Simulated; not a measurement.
Kinetic energies: the exact non-interacting value of the Kohn-Sham orbitals and orbital-free approximations, in hartree. Species: Mc [Rn] 5f14 6d10 7s2 7p3; Te4+ [Kr] 4d10 5s2; Bi [Hg] 6p3; Ce43+ [Ne] 3s2 3p3; Rf2+ [Rn] 5f14 7s2. Method: non-relativistic Kohn-Sham, r2SCAN, spin-polarised, spherical densities, point nucleus; meta-GGA in the generalised Kohn-Sham scheme; computed with a radial shooting solver on a logarithmic mesh with Libxc functionals. Every spin shell is full or empty, so the densities are truly spherical. Functionals are evaluated on that one density, not self-consistently.

functional,Mc,Te4+,Bi,Ce43+,Rf2+
exact,43583.2,6608.62,20095.4,6889.11,34335.2
Thomas-Fermi,41797,6263.2,19182,6432.4,32885
von Weizsacker,13655,2715.0,7028.5,3485.1,11128
TF + vW,55452,8978.2,26210,9917.5,44013
TF + vW/9,43314,6564.9,19963,6819.7,34121
APBEK,43606,6617.3,20108,6874.9,34357
revAPBEK,43655,6628.8,20135,6892.7,34398
LKT,49642,7860.9,23253,8551.1,39294
DePristo-Kress,43496,6602.9,20059,6863.2,34271

Timing: 5 timed runs behind this took 0.11 to 0.37 s of wall time each (median 0.33 s), on one thread (processor not recorded).
